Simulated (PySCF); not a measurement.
Changes within a family of molecules, several properties at once.

PySCF, CAM-B3LYP/def2-SVPD, density fitting, gas phase; each molecule at its own PBE0-D3(BJ)/def2-SVP geometry, one conformer. Singlet excitations by full TDDFT with frozen cores, triplets by Tamm–Dancoff TDDFT and ionisation energies by ΔSCF, from the lowest of the holes tried. 

Torsions of the conformers computed, which needn't be the lowest (atom-mapped SMILES):
- `[CH3:1][CH:2]([CH3:3])[AsH:4][SiH3:5]`: C1–C2–As4–Si5 -81°
- `[CH3:1][CH2:2][AsH:3][SiH3:4]`: C1–C2–As3–Si4 -72°
- `[CH3:1][C:2]([CH3:3])([CH3:4])[AsH:5][SiH3:6]`: C1–C2–As5–Si6 44°
- `[CH3:1][CH2:2][CH2:3][AsH:4][SiH3:5]`: C1–C2–C3–As4 58°, C2–C3–As4–Si5 66°
- `[CH2:1]=[CH:2][CH2:3][AsH:4][SiH3:5]`: C1–C2–C3–As4 -106°, C2–C3–As4–Si5 -47°

Reference: `C[AsH][SiH3]`, with HOMO energy -8.29 eV, LUMO energy 0.82 eV, lowest singlet excitation 5.92 eV, lowest triplet excitation 5.18 eV, mean polarisability 76.8 au, dipole moment 0.90 D and vertical ionisation energy 9.17 eV.

Changes against it:

```
           molecule  Δ HOMO energy (eV)  Δ LUMO energy (eV)  Δ lowest singlet excitation (eV)  Δ lowest triplet excitation (eV)  Δ mean polarisability (au)  Δ dipole moment (D)  Δ vertical ionisation energy (eV)
CC(C)(C)[AsH][SiH3]               +0.19               +0.12                             -0.09                             -0.14                       +36.3                +0.37                              -0.38
     CCC[AsH][SiH3]               +0.14               +0.11                              0.00                             -0.04                       +23.2                +0.27                              -0.25
    C=CC[AsH][SiH3]               +0.26               -0.05                             -0.19                             -1.08                       +25.1                -0.28                              -0.43
```

Rows whose labels were lost:

```csv
row,Δ HOMO energy (eV),Δ LUMO energy (eV),Δ lowest singlet excitation (eV),Δ lowest triplet excitation (eV),Δ mean polarisability (au),Δ dipole moment (D),Δ vertical ionisation energy (eV)
P,+0.14,+0.08,-0.06,-0.07,+23.6,+0.36,-0.28
Q,+0.07,+0.04,-0.04,-0.07,+11.8,+0.20,-0.13
```

Question: Which row belongs to which of `CC(C)[AsH][SiH3]` and `CC[AsH][SiH3]`?

Answer: P = `CC(C)[AsH][SiH3]` and Q = `CC[AsH][SiH3]`. P and Q are told apart most clearly by the mean polarisability (+23.6 against +11.8 au); P comes close to the labelled row of `CCC[AsH][SiH3]` in every column.

Time and hardware: 6 timed runs behind this (TDDFT CAM-B3LYP/def2-SVPD; inputs of 10 to 19 atoms) needed 17 s to 3.6 min of wall time each (median 1.8 min), on one thread of various Arm Neoverse processors (where recorded). Some hosts were shared with other jobs.
